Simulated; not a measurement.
Reaction (atomization): `C[CH](O)[InH][SH]` → 2 C• + 7 H• + In• + O• + S•

Calculated with an electronic-structure code (gas phase, PBE0-D4/def2-TZVP geometries, no zero-point term in ΔE). CCSD(T)/CBS adds triple-zeta CCSD(T) − MP2 to the extrapolated MP2 energy (def2 sets, frozen cores). This one scheme is used for every species, atoms too. DFT in def2-TZVPP. B3LYP here is the variant with VWN-RPA as its local correlation; programs differ in this. Open shells (•) are unrestricted, without spin–orbit coupling. Spin–orbit coupling would lower the free atoms: a little for C, O, S; strongly for In. def2 core potentials past Kr. For In outer-core shells are correlated without core-valence functions, so the limit isn't a true one: a few kJ/mol of doubt a bond, and 10 to 20 or more in all where bonds break to atoms. One conformer a species, not always the lowest.

`C[CH](O)[InH][SH]`:

Z-matrix (Å, degrees):
```
C
C 1 1.516
H 1 1.093 2 111.0
H 1 1.095 2 112.0 3 -120.1
H 1 1.096 2 110.4 3 120.0
O 2 1.416 1 112.3 3 -174.4
In 2 2.201 1 113.5 3 59.1
H 2 1.093 1 109.1 3 -58.7
H 6 0.961 2 108.6 1 -56.3
S 7 2.399 2 109.4 1 126.4
H 7 1.719 2 135.2 1 -51.6
H 10 1.345 7 91.7 2 9.1
```

| level | ΔE (kJ/mol) | difference from CCSD(T)/CBS |
| --- | --- | --- |
| PBE-D4 | 4074.2 | 58.8 |
| r2SCAN-D4 | 4015.6 | 0.2 |
| PBE0-D4 | 4002.5 | -12.9 |
| B3LYP-D4 | 3979.1 | -36.3 |
| ωB97X-V | 4017.9 | 2.5 |
| ωB97M-V | 4017.7 | 2.3 |
| B2PLYP | 3936.4 | -79.0 |
| PBE | 4048.4 | 33.0 |
| r2SCAN | 4009.2 | -6.2 |
| PBE0 | 3980.4 | -35.0 |
| B3LYP | 3937.5 | -77.9 |
| HF/def2-TZVPP | 2831.6 | -1183.8 |
| MP2/def2-TZVPP | 3947.9 | -67.5 |
| SCS-MP2/def2-TZVPP | 3926.1 | -89.3 |
| CCSD/def2-TZVPP | 3841.8 | -173.6 |
| CCSD(T)/def2-TZVPP | 3907.5 | -107.9 |
| HF/def2-QZVPP | 2835.9 | -1179.5 |
| MP2/def2-QZVPP | 4011.3 | -4.1 |
| SCS-MP2/def2-QZVPP | 3997.6 | -17.8 |
| HF/CBS(def2) | 2836.6 | -1178.8 |
| MP2/CBS(def2) | 4055.8 | 40.4 |
| CCSD/CBS(def2) | 3949.7 | -65.7 |
| CCSD(T)/CBS | 4015.4 | 0 |

Largest T1 diagnostic among the species: 0.015.

From PBE to PBE0 (25 % exact exchange), in def2-TZVPP and without D4, ΔE moves by −67.9 kJ/mol: exact exchange takes away binding that semilocal exchange gives to molecules. In def2-TZVPP, CCSD(T) changes the Hartree–Fock value by +1075.9 kJ/mol (the triples alone add +65.6 kJ/mol) and MP2 changes it by +1116.3 kJ/mol; breaking electron pairs costs correlation energy, which Hartree–Fock lacks. The D4 term adds +41.6 kJ/mol with B3LYP and +22.1 kJ/mol with PBE0; it sums over pairs of atoms, weighted by their polarisabilities, and B3LYP, whose exchange is more repulsive, gets the larger term.

For atomizations the MP2-based limit and the directly extrapolated one differ by several kJ/mol either way, and by 10 to 25 for some Ge, Se and Sn compounds, so smaller differences from it don't rank the levels.

Wall-clock times of runs on species here (12 atoms): PBE0-D4/def2-TZVPP single point, 2.2 s; wB97X-V/def2-TZVPP single point, 2.8 s; r2SCAN-D4/def2-TZVPP single point, 2.8 s; wB97M-V/def2-TZVPP single point, 3.7 s; MP2/def2-QZVPP single point, 4.8 s; PBE0-D4/def2-TZVP relaxation, 35 s. They ran on one NVIDIA H100 GPU, with 2 threads of AMD EPYC 7R13. The hosts and some GPUs were shared with other jobs. The program was a development build.
